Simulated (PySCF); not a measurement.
**AcSI, singlet: structure and spectrum**

All numbers come from PySCF, PBE0, basis Ac Stuttgart RSC 1997 with ECP60, S def2-SVP, I def2-SVP with ECP28 (scalar-relativistic core potentials, no spin–orbit coupling, density fitting).

The structure is a minimum.

Coordinates in bohr (charge 0 multiplicity 1):
```
Ac   -1.2456    0.0000   -1.2954
S    -5.1664    0.0000    1.2715
I     3.5306    0.0000    1.9978
```

```
Point group                                                                   : Cs
Bond lengths                                                                  : Ac–I 3.070 Å, Ac–S 2.480 Å
Bond angles                                                                   : I–Ac–S 112.2°
Rotational constants                                                          : 0.1299, 0.01845, 0.01615 cm⁻¹
Principal quadrupole moments (Buckingham, traceless) about the centre of mass : -32.94, 15.34, 17.59 D Å
Entropy at 298.15 K and 1 bar                                                 : 342.7 J/(mol K)
Heat capacity Cp at 298.15 K                                                  : 55.4 J/(mol K)
Dipole moment                                                                 : 8.86 D
Lowest empty level                                                            : -2.70 eV
Highest occupied level                                                        : -6.10 eV
Zero-point energy                                                             : 3.8 kJ/mol
Rotational symmetry number                                                    : 1
Enthalpy at 298.15 K above 0 K                                                : 14.48 kJ/mol
Principal polarisabilities                                                    : 71.8, 97.3, 145.4 bohr³
```

Harmonic modes (masses in u: Ac 227.028, S 31.972, I 126.904):
```csv
symmetry,ω (cm⁻¹),IR (km/mol),μ (u),type
a',57,8.4,41.87,bend
a',155,28.9,145.51,stretch
a',426,82.6,35.79,stretch
```

Charges (e):
| atom | Mulliken | Löwdin | polar tensor | Mayer order to Ac1 |
| --- | --- | --- | --- | --- |
| Ac1 | 0.58 | -0.33 | 1.59 | – |
| S2 | -0.27 | 0.13 | -0.94 | 2.52 |
| I3 | -0.32 | 0.20 | -0.66 | 1.19 |

Mulliken populations on Ac1 (electrons outside its core potential): s 4.32, p 12.15, d 11.60, f 0.35.

Formally Ac is in oxidation state +3, with 0 electrons left for the f, d and s shells; the Mulliken f population is 0.35.

Stability towards spin polarisation was not tested. This need not be the most stable arrangement of these atoms. Spin–orbit coupling, left out here, can matter for elements this heavy.

The final relaxation and frequency run took roughly 6 core-minutes on a shared host.
